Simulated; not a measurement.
fac-ScBr3(THF)3 (C₁₂H₂₄Br₃O₃Sc). The state is a singlet with charge 0. Geometry r2SCAN-D4/def2-SVP, basis def2-TZVP.

Cartesian coordinates in Å:
```
Br -3.116 -1.584 1.130
Br -2.212 2.185 1.958
Br -3.023 1.119 -1.769
C 1.211 1.801 0.603
C 1.900 3.078 0.154
C 0.698 3.962 -0.179
C -0.236 2.985 -0.871
C 0.312 -0.454 -2.181
C 0.418 -1.520 -3.257
C -1.027 -2.011 -3.332
C -1.428 -2.048 -1.868
C 0.579 -1.780 1.248
C 1.180 -2.277 2.551
C 0.084 -1.899 3.547
C -0.336 -0.527 3.054
O 0.043 1.690 -0.248
O -0.659 -0.973 -1.239
O -0.127 -0.566 1.605
Sc -1.724 0.354 0.271
H 1.813 0.888 0.479
H 0.869 1.872 1.650
H 2.553 3.494 0.936
H 2.512 2.896 -0.747
H 0.228 4.329 0.749
H 0.943 4.826 -0.814
H -1.302 3.208 -0.731
H -0.027 2.884 -1.951
H 1.248 -0.259 -1.635
H -0.076 0.496 -2.587
H 0.798 -1.114 -4.207
H 1.092 -2.334 -2.936
H -1.651 -1.277 -3.868
H -1.140 -2.991 -3.820
H -2.494 -1.854 -1.690
H -1.144 -2.992 -1.370
H 1.316 -1.531 0.469
H -0.153 -2.497 0.840
H 1.399 -3.355 2.522
H 2.118 -1.741 2.779
H -0.764 -2.599 3.463
H 0.421 -1.881 4.595
H -1.392 -0.287 3.239
H 0.294 0.286 3.456
```

```json
{"run": "A", "HOMO (eV)": "-6.87", "LUMO (eV)": "-0.79"}
{"run": "B", "HOMO (eV)": "-5.68", "LUMO (eV)": "-1.84"}
{"run": "C", "HOMO (eV)": "-9.03", "LUMO (eV)": "1.23"}
{"run": "D", "HOMO (eV)": "-5.98", "LUMO (eV)": "-1.73"}
```

Single mean-field runs in def2-TZVP are fitted with def2-universal-jkfit. Another isomer (singlet) lies 0.15 eV lower at PBE0-D4/def2-TZVP; other spin states weren't run for this one.

**Question.** The runs used PBE, PBE0, r2SCAN, ωB97M-V. Estimate which is which.

**Answer.** A PBE0 (25 % exact exchange); B PBE (0 % exact exchange); C ωB97M-V (range-separated); D r2SCAN (0 % exact exchange). Exact exchange lowers occupied and raises empty levels; among semilocal functionals meta-GGAs tend to open the gap a little, and such runs are hard to tell apart. The gap grows from 3.84 eV (PBE) to 10.26 eV (ωB97M-V).

Time and hardware: 4 timed runs behind this (inputs of 43 atoms) took 4.6 to 9.1 s of wall time each, on one NVIDIA H100 GPU, with 4 threads of AMD EPYC 7R13. For example: PBE0-D4/def2-TZVP single point, 4.6 s; r2SCAN-D4/def2-TZVP single point, 5 s; wB97M-V/def2-TZVP single point, 9.1 s. Launch command: `dft run in.yaml --threads 4 --pin off --events-out ev --progress --plain --max-ram 46080MiB --backend cuda --devices 0, --max-vram 37GiB`. The times give a sense of scale, and aren't a controlled comparison. The hosts and some GPUs were shared, and the program was a development build.
